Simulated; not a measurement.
Compare A (`C=[N][AlH][NH2]`) with its isomer B (`N=[CH][AlH][NH2]`).

Gas-phase electronic energies from the program, PBE0-D4/def2-TZVP geometries. CCSD(T)/CBS is the MP2 limit (def2-TZVPP, def2-QZVPP) plus CCSD(T) − MP2 in def2-TZVPP, frozen cores. DFT in def2-TZVPP. B3LYP here is the variant with VWN-RPA as its local correlation; programs differ in this. Each species was taken in one conformer, which may not be the lowest.

Which is lower in electronic energy at CCSD(T)/CBS, and by how much? (Estimate.)

Computed: A, by 17.9 kcal/mol.

Give E(B) − E(A) in kcal/mol with BLYP-D4, LDA (SPW92), B3LYP, CCSD(T)/def2-SVP, PBE0-D4, HF/def2-TZVPP, PBE-D4. (Estimate.)

The calculation gave: BLYP-D4 18.7, LDA (SPW92) 18.7, B3LYP 19.3, CCSD(T)/def2-SVP 17.5, PBE0-D4 18.1, HF/def2-TZVPP 20.8, PBE-D4 17.3. None reverses the order clearly.

Does the order hold for the free energy at 298.15 K (harmonic terms from PBE0-D4)? (An estimate is asked.)

The calculation gave: Yes: G(B) − G(A) = +18.3 kcal/mol, for one conformer each. Modes under 60 cm⁻¹, often nearly free rotors, make the harmonic entropy too high.

Largest T1 diagnostic: 0.013.

From PBE to PBE0 (25 % exact exchange), in def2-TZVPP and without D4, E(B) − E(A) moves by +0.8 kcal/mol. In def2-TZVPP, CCSD(T) changes the Hartree–Fock value by −3.0 kcal/mol (the triples alone add −0.5 kcal/mol) and MP2 changes it by −1.6 kcal/mol.

Wall times of runs on species here (9 atoms): BLYP-D4/def2-TZVPP single point (2 runs), 1.8 to 2.1 s each; CCSD(T)/def2-SVP single point (2 runs), 2.1 to 2.6 s each; PBE0-D4/def2-TZVP relaxation (2 runs), 17 to 24 s each; PBE0-D4/def2-TZVP vibrational analysis (2 runs), 90 s to 2 min each. They ran on 2 threads of Arm Neoverse V1 or Arm Neoverse V2. The hosts were shared with other jobs. The program was a development build.
